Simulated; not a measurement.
One change: `C/[C]([GeH3])=C\F` becomes `C/C(Cl)=C/F`.

PBE0-D4/def2-TZVP geometries, multiplicity 1.

Scalar relativity is left out up to krypton.

```tsv
property	`C/[C]([GeH3])=C\F`
size of the dipole moment (ωB97M-V/def2-TZVPP) / D	0.83
HOMO energy (ωB97M-V/def2-TZVPP) / eV	-9.58
HOMO–LUMO gap (ωB97M-V/def2-TZVPP) / eV	11.88
LUMO energy (PBE0/def2-TZVPP) / eV	0.19
LUMO energy (B3LYP/def2-TZVPP) / eV	-0.05
LUMO energy (PBE/def2-TZVPP) / eV	-0.81
```

Task: Give the same properties after the change, and the shifts. (An estimate is asked.)

Result: Computed: 
```
                                          property  `C/C(Cl)=C/F`  shift
size of the dipole moment (ωB97M-V/def2-TZVPP) / D           2.48   1.65
             HOMO energy (ωB97M-V/def2-TZVPP) / eV          -9.34   0.24
           HOMO–LUMO gap (ωB97M-V/def2-TZVPP) / eV          11.68  -0.20
                LUMO energy (PBE0/def2-TZVPP) / eV           0.19   0.00
               LUMO energy (B3LYP/def2-TZVPP) / eV          -0.07  -0.02
                 LUMO energy (PBE/def2-TZVPP) / eV          -0.80   0.01
```

Dipoles are sizes alone; their direction can turn.

B3LYP here is the variant with VWN-RPA as its local correlation; programs differ in this.

Positive LUMOs are unbound, so they and the gaps depend on the basis.

Wall times of runs on species here (9 to 12 atoms): PBE0-D4/def2-TZVPP single point (2 runs), 3.3 to 4 s each on 2 to 4 threads; PBE0-D4/def2-TZVP relaxation (2 runs), 11 to 83 s each on 2 to 4 threads, plus one NVIDIA H100 GPU for one of the runs. They ran on AMD EPYC 7R13 or Arm Neoverse V1. The hosts and some GPUs were shared, so the times are rough. The program was a development build.
